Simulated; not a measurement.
`CBBF` + `C=N` → `C=NBF` + `BC`  (cleavage of the B–B bond)

Program: an electronic-structure code. Geometries: PBE0-D4/def2-TZVP. ΔE: electronic, gas phase. CCSD(T)/CBS is the MP2 limit (def2-TZVPP, def2-QZVPP) plus CCSD(T) − MP2 in def2-TZVPP, frozen cores. This one scheme is used for every species. DFT in def2-TZVPP. Each species was taken in one conformer, which may not be the lowest.

```
      level  ΔE (kcal/mol)
  revPBE-D4          -27.1
HF/def2-SVP          -30.3
```

Problem. What does CCSD(T)/CBS give? (Best estimate.)

Solution. Computed: -26.6 kcal/mol. The listed levels differ from it by -0.5, -3.7 kcal/mol.

Problem. What do rigid-rotor, harmonic-oscillator terms from PBE0-D4/def2-TZVP frequencies (298.15 K, 1 bar) make of the CCSD(T)/CBS value? (Estimate.)

Solution. Computed: ΔZPE = -0.9 kcal/mol, ΔH = -27.5 kcal/mol, ΔS = 2 J/(mol·K), ΔG = -27.7 kcal/mol.

Largest T1 diagnostic among the species: 0.014.

Leaving LDA and LC-ωPBE aside and taking each functional with its dispersion term where it has one, the values, not all of them listed here, spread over 2.7 kcal/mol, from CAM-B3LYP-D4 to ωB97X-V. LDA lies −3.5 kcal/mol from PBE without D4. At CCSD(T), def2-SVP lies −2.9 kcal/mol from the extrapolated value and def2-TZVPP +0.1 kcal/mol.

CCSD(T)/CBS has its own doubt, a few kJ/mol and more with outer-core shells, so smaller differences from it don't rank the levels.

Wall-clock times of runs on species here (5 to 9 atoms): revPBE-D4/def2-TZVPP single point (4 runs), 1.1 to 1.4 s each; LC-wPBE/def2-TZVPP single point (3 runs), 1.5 to 1.8 s each; MP2/def2-QZVPP single point (2 runs), 12 s each; PBE0-D4/def2-TZVP vibrational analysis (4 runs), 11 to 72 s each. They ran on 2 threads of Arm Neoverse V1 or Arm Neoverse V2 (where recorded). Some hosts were shared, and the program was a development build.
